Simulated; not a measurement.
CH$_{4}$BFOSi. The species carries charge 0 and has multiplicity 1. The bonds changed during the relaxation, so this is another structure than the one it started from.

Z-matrix (Å, degrees):
```
C
B 1 1.527
Si 1 1.836 2 114.9
O 1 1.479 2 118.3 3 -66.2
H 1 1.090 2 121.3 3 146.1
F 2 1.330 1 119.0 3 -121.8
H 2 1.199 1 122.8 3 54.6
H 3 1.476 1 122.6 2 -9.3
H 3 1.476 1 119.5 2 148.3
```

**Question.** What are the harmonic wavenumbers in cm⁻¹ at PBE0-D4/def2-TZVP (finite differences of forces, unscaled)? (An estimate is asked.)

**Answer.** Computed: 117, 191, 246, 427, 502, 624, 652, 733, 787, 895, 914, 964, 1021, 1067, 1138, 1226, 1400, 2267, 2288, 2615, 3122.

**Question.** Is this a minimum?

**Answer.** Yes, all 21 modes are real.

**Question.** Give the ideal-gas thermochemistry at 298.15 K and 1 bar (rigid rotor, harmonic oscillator; point group C1, symmetry number 1).

**Answer.** Zero-point energy 138.7 kJ/mol; H(298) − E = 156.5 kJ/mol; entropy 319.1 J/(mol·K), of which translation 165.0, rotation 110.0, vibration 44.2; G(298) − E = 61.4 kJ/mol.

**Question.** Rotational constants (cm⁻¹)?

**Answer.** 0.3641, 0.07389, 0.06775.

Wall times of runs on this molecule (9 atoms): PBE0-D4/def2-TZVP relaxation, 46 s; PBE0-D4/def2-TZVP vibrational analysis, 2.4 min. They ran on 2 threads of Arm Neoverse V2. The hosts were shared, so the times are rough. The program was a development build.
